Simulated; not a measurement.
Isoelectronic series with 48 electrons, all held in the configuration [Kr] 4d10 4f2, which need not be the ground one along the series. Calculated with a radial shooting solver on a logarithmic mesh with Libxc functionals: Dirac Kohn-Sham, BLYP, spin-unpolarised, spherical densities, finite nucleus; open shells are shared between the two j in proportion to 2j + 1; Fermi nuclear charge, rms radius of each element as measured or else 0.836 A^(1/3) + 0.57 fm. Total energies (hartree) and orbital eigenvalues (eV) (* marks an orbital that is empty in some or all of the ions):

| ion | E (hartree) | 5p1/2* | 5s1/2* | 4f7/2 | 4f5/2 | 4d5/2 |
|---|---|---|---|---|---|---|
| Pa43+ | -26144.4331 | -1560.323 | -1630.397 | -2001.026 | -2016.115 | -2306.787 |
| Cm48+ | -29820.0616 | -1910.758 | -1989.965 | -2447.316 | -2467.980 | -2785.219 |
| Md53+ | -33841.3199 | -2303.258 | -2391.914 | -2935.770 | -2963.375 | -3307.183 |
| Sg58+ | -38247.6749 | -2741.669 | -2839.873 | -3466.257 | -3502.371 | -3872.775 |
| Rg63+ | -43090.2470 | -3231.063 | -3338.404 | -4038.660 | -4085.066 | -4482.100 |
| Lv68+ | -48437.6955 | -3778.293 | -3893.343 | -4652.863 | -4711.566 | -5135.252 |

Timing: 6 timed runs behind this needed 0.11 to 0.12 s of wall time each (median 0.11 s), on one thread (processor not recorded).
